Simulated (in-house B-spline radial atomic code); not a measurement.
## Ionising the nobelium ion No⁹⁺ with different functionals

Computed with a B-spline radial code for spherical atoms: scalar-relativistic (spin-free X2C) Hamiltonian, Fermi nucleus of rms radius 5.89892 fm, spin-polarised at highest spin, spherical fractional occupations for the functionals, the average over the highest-spin determinants for Hartree-Fock. The ionisation energy is the difference of two self-consistent energies, [Rn] 5f7 → [Rn] 5f6, without Breit or QED terms; ε is the level of the shell that loses the electron (its least bound occupied spin orbital). There is no spin-orbit coupling in this Hamiltonian.

Hybrids are left out here: with spherical fractional occupations of an open shell their exact exchange keeps a self-interaction that integer-occupation calculations don't have.

| method | rung | ΔSCF (eV) | -ε(5f) (eV) |
| --- | --- | --- | --- |
| Hartree-Fock | Hartree-Fock | 169.76 | 172.10 |
| LDA VWN5 | LDA | 170.63 | 159.15 |
| LDA PW92 | LDA | 170.62 | 159.14 |
| LDA exchange-only | LDA | 168.74 | 157.29 |
| PBE | GGA | 170.53 | 159.06 |
| PBEsol | GGA | 170.51 | 159.03 |
| BLYP | GGA | 170.11 | 158.64 |
| RPBE | GGA | 170.51 | 159.04 |
| PW91 | GGA | 170.59 | 159.11 |
| BP86 | GGA | 170.55 | 159.07 |
| AM05 | GGA | 170.52 | 159.04 |
| OLYP | GGA | 171.53 | 160.02 |
| TPSS | meta-GGA | 170.58 | 159.12 |
| SCAN | meta-GGA | 170.77 | 159.36 |
| r2SCAN | meta-GGA | 171.53 | 160.13 |
| M06-L | meta-GGA | 171.68 | 160.27 |
| revTPSS | meta-GGA | 170.57 | 159.10 |

Task: How do they compare with the NIST value?

Result: NIST lists 170 eV ± 2.2 (tabulated theory, ground level to ground level). Errors run from -1.26 to +1.68 eV; all lie within about twice that uncertainty, so the table can't rank the methods. Hartree-Fock also lacks correlation.

Run times: 17 timed runs behind this needed 0.59 to 5.6 s of wall time each (median 0.66 s), on one thread (processor not recorded).
